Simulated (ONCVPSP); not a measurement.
## How hard is this nobelium (No) ONCV potential?

* Element: nobelium (No)
* Generator: ONCVPSP 4.0.1
* Type: optimised norm-conserving Vanderbilt (ONCV)
* Functional: LDA (Perdew-Zunger)
* Relativity: scalar-relativistic
* Frozen core: [Xe] 4f14 5d10
* Valence charge: 24
* Reference configuration: 5f13 6s2 6p6 (charge +3)
* Partial waves: 6s: rc 1.95 bohr, ncon 4, nbas 8, qcut 6 1/bohr, 2 projectors, debl 3.3 Ha; 6p: rc 2.45 bohr, ncon 4, nbas 7, qcut 5.1 1/bohr, 2 projectors, debl 3.5 Ha; d scattering state at 0.47 Ha: rc 1.85 bohr, ncon 5, nbas 8, qcut 5.7 1/bohr, 1 projector; 5f: rc 1.10 bohr, ncon 4, nbas 8, qcut 14.6 1/bohr, 2 projectors, debl 3.3 Ha
* Local potential: polynomial inside 0.75 bohr (lpopt 5, dvloc0 1 Ha)
* Core correction: none

In the s channel the program set the typed energies aside and used -3.486, 0.050 Ha. In the p channel the program set the typed energies aside and used -2.021, 0.050 Ha. In the d channel the program set the typed energies aside and used 0.050 Ha.

Question: For each optimised wave give the share of its norm inside rc, the residual kinetic energy above qcut (Ha) and the cutoffs (Ha) for errors of 10, 1, 0.1 and 0.01 mHa per electron.

Answer:

```json
{"wave": "6s", "norm inside rc": "0.963", "residual KE": "1.5e-05", "10 mHa": "10.3", "1 mHa": "13.5", "0.1 mHa": "16.0", "0.01 mHa": "21.7"}
{"wave": "s projector 2", "norm inside rc": "0.058", "residual KE": "3.1e-05", "10 mHa": "8.6", "1 mHa": "13.2", "0.1 mHa": "16.4", "0.01 mHa": "27.7"}
{"wave": "6p", "norm inside rc": "0.954", "residual KE": "3.5e-07", "10 mHa": "5.7", "1 mHa": "7.5", "0.1 mHa": "8.8", "0.01 mHa": "10.1"}
{"wave": "p projector 2", "norm inside rc": "0.102", "residual KE": "2.1e-05", "10 mHa": "4.8", "1 mHa": "6.5", "0.1 mHa": "8.9", "0.01 mHa": "18.7"}
{"wave": "d projector 1", "norm inside rc": "0.114", "residual KE": "2.2e-04", "10 mHa": "5.5", "1 mHa": "10.6", "0.1 mHa": "21.1", "0.01 mHa": "55.1"}
{"wave": "5f", "norm inside rc": "0.661", "residual KE": "8.6e-06", "10 mHa": "72.9", "1 mHa": "86.1", "0.1 mHa": "96.4", "0.01 mHa": "107.0"}
{"wave": "f projector 2", "norm inside rc": "0.030", "residual KE": "3.1e-06", "10 mHa": "60.1", "1 mHa": "77.6", "0.1 mHa": "91.1", "0.01 mHa": "101.5"}
```

The occupied waves need 86 Ha and 96 Ha for 1 and 0.1 mHa. Note: ghosts flagged at negative energy: s at -774.6 eV, p at -411.6 eV, d at -218.2 eV, f at -6608.9 eV; GHOST(+) flagged for s at 72.7 eV. A true bound ghost makes a file unfit for plane-wave use.

The ONCVPSP run behind this needed 6 s on one thread (processor not recorded).
